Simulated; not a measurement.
Relaxation path of S4Si2 (start arrangement: trigonal prism, atoms in the order S-S-S-Si-Si-S). Level of theory: PBE0-D3(BJ)/def2-TZVP, restricted.

```xyz
6

S      1.2068     0.0000     1.0451
S      1.2068     0.0000    -1.0451
S     -0.6034     1.0451     1.0451
Si    -0.6034     1.0451    -1.0451
Si    -0.6034    -1.0451     1.0451
S     -0.6034    -1.0451    -1.0451
```
Charge 0, spin multiplicity 1.

Energy above the end point at the optimiser's evaluations (trial steps that it rejected included):

```csv
evaluation,kcal/mol
1,125.97
2,28.70
3,4.94
4,1.99
5,0.31
6,1.44
7,0.01
8,0.01
9,0.00
10,0.00
```

Distances along the way (Å):

| evaluation | S1–S2 |
|---|---|
| 1 | 2.09 |
| 2 | 2.48 |
| 4 | 3.25 |
| 6 | 3.39 |
| 8 | 3.30 |
| 10 | 3.30 |

Outcome: the atoms rearrange to a network that is three-dimensional, 8 bonds (2 S with 2 neighbours, 2 S with 3 neighbours, 2 Si with 3 neighbours); minimum (C2). The multiplicity was held at 1; other spin states were not compared, and one may lie lower. Another start of this set ends 21.0 kcal/mol lower at this level (S=[Si]1S[Si]2=[S][S]12; C1).
